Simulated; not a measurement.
`OC1([SiH3])CC1` + `CI` → `[SiH3]CI` + `OC1CC1`  (formal exchange of groups at the Si–C bond)

Gas-phase electronic energies from the program, PBE0-D4/def2-TZVP geometries. CCSD(T)/CBS adds triple-zeta CCSD(T) − MP2 to the extrapolated MP2 energy (def2 sets, frozen cores). Elements past krypton have def2 core potentials. For I outer-core shells are correlated without core-valence functions, which leaves a few kJ/mol of doubt a bond. Each species was taken in one conformer, which may not be the lowest.

`OC1([SiH3])CC1`:

Cartesian coordinates in Å:
```
O 0.006 1.088 1.425
C -0.043 0.238 0.302
Si 1.228 -1.133 0.296
C -1.434 -0.027 -0.183
C -0.529 0.849 -0.988
H 0.789 1.641 1.344
H 1.105 -1.913 -0.966
H 1.040 -2.039 1.459
H 2.595 -0.543 0.370
H -2.217 0.459 0.386
H -1.683 -1.013 -0.556
H -0.721 1.915 -0.959
H -0.136 0.478 -1.927
```

`CI`:

```xyz
5

C    -0.030   -0.095    0.205
I     0.252    0.791   -1.711
H    -0.114   -1.168    0.063
H     0.833    0.155    0.814
H    -0.941    0.317    0.629
```

`[SiH3]CI`:

Cartesian coordinates in Å:
```
Si -0.605 0.583 -0.461
C 0.758 -0.473 0.279
I -0.022 -1.633 1.901
H -1.690 -0.291 -0.970
H -0.044 1.380 -1.587
H -1.138 1.502 0.574
H 1.571 0.120 0.696
H 1.170 -1.188 -0.432
```

`OC1CC1`:

Z-matrix (Å, degrees):
```
C
C 1 1.496
C 1 1.484 2 60.7
O 1 1.393 2 119.4 3 105.2
H 1 1.088 2 117.6 3 -107.8
H 2 1.083 1 118.7 3 108.3
H 2 1.083 1 116.7 3 -106.7
H 3 1.083 1 115.9 2 107.5
H 3 1.082 1 118.7 2 -108.7
H 4 0.961 1 108.2 2 74.9
```

```
         species  MP2/def2-QZVPP energy (Eh)
`OC1([SiH3])CC1`                  -483.04574
            `CI`                  -337.15696
      `[SiH3]CI`                  -627.40544
        `OC1CC1`                  -192.79960
```

Problem. Work out ΔE.

Solution. ΔE = (-627.40544) + (-192.79960) − (-483.04574) − (-337.15696) = -0.00234 Eh = -1.5 kcal/mol. CCSD(T)/CBS gives -1.4 kcal/mol.

Largest T1 diagnostic among the species: 0.011.

In def2-TZVPP, CCSD(T) changes the Hartree–Fock value by +0.9 kcal/mol (the triples alone add +0.3 kcal/mol) and MP2 changes it by +0.8 kcal/mol.

Wall-clock times of runs on species here (5 to 13 atoms): PBE0-D4/def2-TZVPP single point (4 runs), 0.6 to 2.7 s each on 2 to 4 threads; PBE0-D4/def2-TZVP relaxation (4 runs), 3.8 to 18 s each on 2 to 4 threads; MP2/def2-QZVPP single point (3 runs), 9.5 to 20 s each on 2 to 4 threads; CCSD(T)/def2-TZVPP single point (4 runs), 5.5 s to 1.8 min each on 2 to 4 threads; PBE0-D4/def2-TZVP vibrational analysis (3 runs), 15 to 89 s each on 2 to 4 threads; CCSD(T)/def2-QZVPP single point, 63 s on 4 threads. They ran on various Arm Neoverse and Intel Xeon processors. The hosts were shared with other jobs. The program was a development build.
